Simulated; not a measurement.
Reactions of `CO[SiH](F)[O][GeH3]`.

Isolated molecules relaxed with PBE0-D4/def2-TZVP; ΔE leaves out vibrations. CCSD(T)/CBS is the MP2 limit (def2-TZVPP, def2-QZVPP) plus CCSD(T) − MP2 in def2-TZVPP, frozen cores. This one scheme is used for every species. Functionals use def2-TZVPP. B3LYP here is the variant with VWN-RPA as its local correlation; programs differ in this. def2 core potentials past Kr. For Ge, Se, Sn outer-core shells are correlated without core-valence functions, which leaves a few kJ/mol of doubt a bond. Scalar relativity is left out up to krypton. Each species was taken in one conformer, which may not be the lowest. Close contacts that the SMILES don't draw, and that count in the energies: Cl···B 2.08 Å in `BC(C)(F)Cl`; Cl···B 2.11 Å in `B[C](F)(Cl)[GeH3]`.

```json
{"reaction": "`CO[SiH](F)[O][GeH3]` + H₂S → `CO[SiH](F)S` + `[OH][GeH3]`", "B3LYP-D4 (kJ/mol)": "81", "PBE-D4 (kJ/mol)": "62", "MP2/CBS(def2) (kJ/mol)": "77", "HF/CBS(def2) (kJ/mol)": "101", "CCSD(T)/CBS(def2) (kJ/mol)": "80"}
{"reaction": "`CO[SiH](F)[O][GeH3]` + `CN1C=C1` → `[GeH3][N]1C=C1` + `CO[SiH](F)OC`", "B3LYP-D4 (kJ/mol)": "87", "PBE-D4 (kJ/mol)": "83", "MP2/CBS(def2) (kJ/mol)": "94", "HF/CBS(def2) (kJ/mol)": "102", "CCSD(T)/CBS(def2) (kJ/mol)": "92"}
{"reaction": "`CO[SiH](F)[O][GeH3]` + `[SH][SnH]([Cl])[Cl]` → `F[SiH2][O][GeH3]` + `C[O][Sn]([SH])([Cl])[Cl]`", "B3LYP-D4 (kJ/mol)": "99", "PBE-D4 (kJ/mol)": "91", "MP2/CBS(def2) (kJ/mol)": "92", "HF/CBS(def2) (kJ/mol)": "115", "CCSD(T)/CBS(def2) (kJ/mol)": "95"}
{"reaction": "`CO[SiH](F)[O][GeH3]` + `C[SiH2]N` → `C[SiH2][NH][GeH3]` + `CO[SiH](O)F`", "B3LYP-D4 (kJ/mol)": "33", "PBE-D4 (kJ/mol)": "27", "MP2/CBS(def2) (kJ/mol)": "27", "HF/CBS(def2) (kJ/mol)": "42", "CCSD(T)/CBS(def2) (kJ/mol)": "28"}
{"reaction": "`CO[SiH](F)[O][GeH3]` + `N=C(N)[SiH2]Cl` → `N=[C](N)[GeH3]` + `CO[SiH](F)O[SiH2]Cl`", "B3LYP-D4 (kJ/mol)": "-57", "PBE-D4 (kJ/mol)": "-52", "MP2/CBS(def2) (kJ/mol)": "-61", "HF/CBS(def2) (kJ/mol)": "-59", "CCSD(T)/CBS(def2) (kJ/mol)": "-61"}
{"reaction": "`CO[SiH](F)[O][GeH3]` + `C[SeH]` → `C[Se][GeH3]` + `CO[SiH](O)F`", "B3LYP-D4 (kJ/mol)": "-15", "PBE-D4 (kJ/mol)": "-27", "MP2/CBS(def2) (kJ/mol)": "-22", "HF/CBS(def2) (kJ/mol)": "1", "CCSD(T)/CBS(def2) (kJ/mol)": "-18"}
{"reaction": "`CO[SiH](F)[O][GeH3]` + CH₃NH₂ → `CN[SiH](F)OC` + `[OH][GeH3]`", "B3LYP-D4 (kJ/mol)": "66", "PBE-D4 (kJ/mol)": "57", "MP2/CBS(def2) (kJ/mol)": "65", "HF/CBS(def2) (kJ/mol)": "80", "CCSD(T)/CBS(def2) (kJ/mol)": "67"}
{"reaction": "`CO[SiH](F)[O][GeH3]` + `BC(C)(F)Cl` → `B[C](F)(Cl)[GeH3]` + `CO[SiH](F)OC`", "B3LYP-D4 (kJ/mol)": "141", "PBE-D4 (kJ/mol)": "134", "MP2/CBS(def2) (kJ/mol)": "149", "HF/CBS(def2) (kJ/mol)": "159", "CCSD(T)/CBS(def2) (kJ/mol)": "143"}
{"reaction": "`CO[SiH](F)[O][GeH3]` + `CN[SiH2]OC` → `CN[SiH](F)OC` + `CO[SiH2][O][GeH3]`", "B3LYP-D4 (kJ/mol)": "9", "PBE-D4 (kJ/mol)": "10", "MP2/CBS(def2) (kJ/mol)": "9", "HF/CBS(def2) (kJ/mol)": "5", "CCSD(T)/CBS(def2) (kJ/mol)": "9"}
{"reaction": "`CO[SiH](F)[O][GeH3]` + HCl → `[Cl][GeH3]` + `CO[SiH](O)F`", "B3LYP-D4 (kJ/mol)": "-30", "PBE-D4 (kJ/mol)": "-37", "MP2/CBS(def2) (kJ/mol)": "-31", "HF/CBS(def2) (kJ/mol)": "-31", "CCSD(T)/CBS(def2) (kJ/mol)": "-29"}
```

Largest T1 diagnostic: 0.013, for `N=[C](N)[GeH3]`.

Wall times of runs on species here (2 to 14 atoms): PBE-D4/def2-TZVPP single point (26 runs), 0.2 to 8 s each on 2 to 4 threads, plus one NVIDIA H100 GPU for 7 of the runs; PBE0-D4/def2-TZVPP single point (26 runs), 0.2 to 12 s each on 2 to 4 threads, plus one NVIDIA H100 GPU for 7 of the runs; CCSD(T)/def2-QZVPP single point (4 runs), 0.95 to 29 s each on 2 to 4 threads, plus one NVIDIA H100 GPU for one of the runs; MP2/def2-QZVPP single point (22 runs), 3.7 to 29 s each on 2 to 4 threads, plus one NVIDIA H100 GPU for 7 of the runs; PBE0-D4/def2-TZVP relaxation (26 runs), 0.6 s to 2.6 min each on 2 to 4 threads, plus one NVIDIA H100 GPU for 8 of the runs; PBE0-D4/def2-TZVP vibrational analysis (18 runs), 1.5 s to 2.9 min each on 2 to 4 threads, plus one NVIDIA H100 GPU for 3 of the runs. They ran on various AMD EPYC, Arm Neoverse and Intel Xeon processors (where recorded). Some hosts and some GPUs were shared, so the times are rough. The program was a development build.
